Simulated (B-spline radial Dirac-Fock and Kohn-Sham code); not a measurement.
**X-ray scattering factor of La⁵⁵⁺**

System: La⁵⁵⁺, configuration 1s2.

Method: Dirac-Fock orbitals of the configuration average with a finite nucleus. Computed with a radial finite-basis atomic code. f₀ is the Fourier transform of the spherical electron density, S the Waller-Hartree incoherent function, and s = sin θ/λ. The electron scattering factor follows from the Mott-Bethe formula f_e = 0.023934 Å⁻¹·(Z − f₀)/s².

| s (Å⁻¹) | f₀ | S | f_e (Å) |
| --- | --- | --- | --- |
| 0 | 2.000 | 0.000 | – |
| 0.1 | 2.000 | 0.000 | 131.637 |
| 0.11 | 2.000 | 0.000 | 108.791 |
| 0.13 | 2.000 | 0.000 | 77.892 |
| 0.15 | 2.000 | 0.001 | 58.506 |
| 0.18 | 2.000 | 0.001 | 40.629 |
| 0.21 | 1.999 | 0.001 | 29.850 |
| 0.24 | 1.999 | 0.001 | 22.854 |
| 0.27 | 1.999 | 0.002 | 18.057 |
| 0.32 | 1.999 | 0.003 | 12.855 |
| 0.37 | 1.998 | 0.003 | 9.616 |
| 0.42 | 1.998 | 0.004 | 7.463 |
| 0.49 | 1.997 | 0.006 | 5.483 |
| 0.57 | 1.996 | 0.008 | 4.052 |
| 0.66 | 1.995 | 0.011 | 3.022 |
| 0.76 | 1.993 | 0.014 | 2.279 |
| 0.88 | 1.990 | 0.019 | 1.700 |
| 1.02 | 1.987 | 0.026 | 1.266 |
| 1.17 | 1.983 | 0.034 | 0.962 |
| 1.36 | 1.977 | 0.045 | 0.712 |
| 1.57 | 1.970 | 0.060 | 0.534 |
| 1.82 | 1.960 | 0.080 | 0.398 |
| 2.1 | 1.946 | 0.106 | 0.299 |

f₀ starts at the number of electrons, 2. The sum of ⟨r²⟩ over the electrons is 0.001682 bohr². For an ion f_e diverges as s goes to zero, because of the net charge.
